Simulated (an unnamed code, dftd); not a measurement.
Species: C3H5Cl, charge 0, singlet. C3H5Cl (SMILES C/C=C/Cl).
B3LYP-D3(BJ)/def2-TZVP minimum from the unnamed code:
```
C
C 1 1.3231
H 2 1.0812 1 123.80
H 1 1.0847 2 119.00 3 180.00
C 1 1.4957 4 117.58 2 -180.00
H 5 1.0904 1 111.68 4 180.00
H 5 1.0934 6 108.21 1 -122.25
H 5 1.0934 6 108.21 7 -115.50
Cl 2 1.7403 3 112.81 1 180.00
```
Charge 0, spin multiplicity 1.

Quantity: enthalpy of formation at 298 K (by atomisation, with harmonic B3LYP-D3(BJ) thermal terms and the atoms' measured values of the G2/97 table; no spin-orbit terms), in kcal/mol. Radicals and triplets start from unrestricted determinants; spin-orbit coupling is neglected. Cores are frozen in correlated methods. Rows without X2C or -DK are non-relativistic. CBS(X,Y): correlation extrapolated as X^-3, Hartree-Fock from the larger set. A bracket is a step between two methods taken in the basis named. Functionals run without relativity, which enters their misses. Double hybrids freeze cores in their MP2 part. 'core' is core correlation in cc-pwCVTZ (1s frozen past Ne), 'X2C' scalar relativity in cc-pVTZ-DK, both at CCSD(T). Where a partner has so few electrons that a lower coupled-cluster level is exact, that level stands in.

```csv
level,program,enthalpy of formation at 298 K (kcal/mol),difference against the last row
PBE/def2-TZVPD,unnamed code,-20.8,-16.5
CAM-B3LYP-D3(BJ)/def2-TZVPD,unnamed code + dftd3,-3.2,1.1
CAM-B3LYP-D4/def2-TZVPD,unnamed code + dftd4,-3.2,1.1
wB97X-V/def2-TZVPD,unnamed code,-1.3,3.0
B2PLYP-D4/def2-TZVPD,unnamed code + dftd4,5.6,9.9
MP2/cc-pV(D+d)Z,unnamed code,46.5,50.8
"CCSD/CBS(cc-pV(T+d)Z,cc-pV(Q+d)Z)",unnamed code,13.6,17.9
CCSDT(Q)/cc-pV(D+d)Z,unnamed code,57.7,62.0
"CCSD(T)/CBS(cc-pV(T+d)Z,cc-pV(Q+d)Z) + [CCSDT(Q) - CCSD(T)]/cc-pV(D+d)Z + core + X2C",unnamed code,-4.3,0.0
```
